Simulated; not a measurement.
Cm, configuration [Rn] 5f7 6d1 7s2.

Calculated with a radial shooting solver on a logarithmic mesh with Libxc functionals: Dirac Kohn-Sham, PBE, spin-unpolarised, spherical densities, point nucleus; open shells are shared between the two j in proportion to 2j + 1.

Energy parts (eV):
total: -853522.65
kinetic: 1074970.46
electron-nucleus: -2230290.98
Hartree: 315907.99
exchange-correlation: -14110.12

Orbitals (lengths in bohr, moments of r in powers of bohr):
| orbital | occ. | eigenvalue (eV) | <r^2> |
|---|---|---|---|
| 1s1/2 | 2 | -128642.8 | 0.0002309 |
| 2s1/2 | 2 | -24422.13 | 0.003379 |
| 2p1/2 | 2 | -23570.80 | 0.002308 |
| 2p3/2 | 4 | -18826.19 | 0.003469 |
| 3s1/2 | 2 | -6250.970 | 0.02191 |
| 3p1/2 | 2 | -5865.970 | 0.01961 |
| 3p3/2 | 4 | -4760.338 | 0.02568 |
| 3d3/2 | 4 | -4165.163 | 0.01916 |
| 3d5/2 | 6 | -3946.719 | 0.02076 |
| 4s1/2 | 2 | -1634.782 | 0.1007 |
| 4p1/2 | 2 | -1459.522 | 0.09996 |
| 4p3/2 | 4 | -1165.077 | 0.1265 |
| 4d3/2 | 4 | -890.5743 | 0.1245 |
| 4d5/2 | 6 | -837.2999 | 0.1327 |
| 4f5/2 | 6 | -475.8965 | 0.1232 |
| 4f7/2 | 8 | -461.5126 | 0.1271 |
| 5s1/2 | 2 | -372.3762 | 0.4210 |
| 5p1/2 | 2 | -302.2597 | 0.4531 |
| 5p3/2 | 4 | -228.9547 | 0.5735 |
| 5d3/2 | 4 | -126.9544 | 0.7078 |
| 5d5/2 | 6 | -116.0145 | 0.7581 |
| 5f5/2 | 3 | -7.4152 | 1.821 |
| 5f7/2 | 4 | -6.0207 | 1.964 |
| 6s1/2 | 2 | -55.7192 | 2.027 |
| 6p1/2 | 2 | -35.0142 | 2.538 |
| 6p3/2 | 4 | -23.1441 | 3.490 |
| 6d3/2 | 0.4 | -2.3754 | 11.31 |
| 6d5/2 | 0.6 | -1.8051 | 13.66 |
| 7s1/2 | 2 | -4.5362 | 16.63 |

The highest occupied level is 6d5/2 at -1.805 eV. The density falls to 0.001 e/bohr^3 at r = 5.22 bohr. Summed over all electrons, <r^2> = 98.18 bohr^2, which gives a Langevin (diamagnetic) susceptibility term of -77.8 x 10^-6 cm^3/mol. For comparison, the ionisation energy in NIST's Atomic Spectra Database is 5.992 eV (measured). In exact Kohn-Sham theory the highest level is minus the ionisation energy, but local and semilocal functionals leave it too shallow, through self-interaction and a potential that decays too fast; potentials with the right tail come closer.

Beside tabulated values, note that spin-unpolarised runs miss the spin-polarisation part of the exchange energy of open shells.

The calculation behind this needed 0.23 s of wall time on one thread (processor not recorded).
